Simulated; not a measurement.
Al4+, configuration [He] 2s1.5 2p5 3d0.5 (fractional occupations, a model configuration). Calculated with a radial shooting solver on a logarithmic mesh with Libxc functionals: scalar-relativistic Kohn-Sham, XLYP, spin-polarised, spherical densities, point nucleus; open shells are filled with parallel spins first.

Normalised radial functions P(r) = r R(r), r in bohr:

| r | 1s up | 1s down | 2p down |
|---|---|---|---|
| 0.006963 | 0.5849 | 0.5851 | 0.0036 |
| 0.009981 | 0.8048 | 0.8051 | 0.0071 |
| 0.01419 | 1.0817 | 1.0820 | 0.0139 |
| 0.02034 | 1.4291 | 1.4295 | 0.0273 |
| 0.02892 | 1.8153 | 1.8159 | 0.0521 |
| 0.04146 | 2.2098 | 2.2105 | 0.0986 |
| 0.05895 | 2.5063 | 2.5071 | 0.1785 |
| 0.08382 | 2.5915 | 2.5923 | 0.3098 |
| 0.1201 | 2.3447 | 2.3453 | 0.5128 |
| 0.1708 | 1.7688 | 1.7686 | 0.7758 |
| 0.2448 | 1.0186 | 1.0174 | 1.0637 |
| 0.3482 | 0.4146 | 0.4132 | 1.2619 |
| 0.499 | 0.0987 | 0.0981 | 1.2484 |
| 0.7096 | 0.0120 | 0.0119 | 0.9764 |
| 1.017 | 0.0005 | 0.0005 | 0.5532 |
| 1.446 | 0.0000 | 0.0000 | 0.2098 |
| 2.073 | 0.0000 | 0.0000 | 0.0420 |
| 2.947 | 0.0000 | 0.0000 | 0.0036 |
| 4.224 | 0.0000 | 0.0000 | 0.0001 |
| 6.007 | 0.0000 | 0.0000 | 0.0000 |

1s up: eigenvalue -1608.1 eV, 0 radial nodes, <r> = 0.120 bohr, 90 % of the charge inside 0.215 bohr. 1s down: eigenvalue -1605.8 eV, 0 radial nodes, <r> = 0.120 bohr, 90 % of the charge inside 0.214 bohr. 2p down: eigenvalue -145.99 eV, 0 radial nodes, <r> = 0.558 bohr, 90 % of the charge inside 0.930 bohr.

The run behind this took 0.12 s on one thread (processor not recorded).
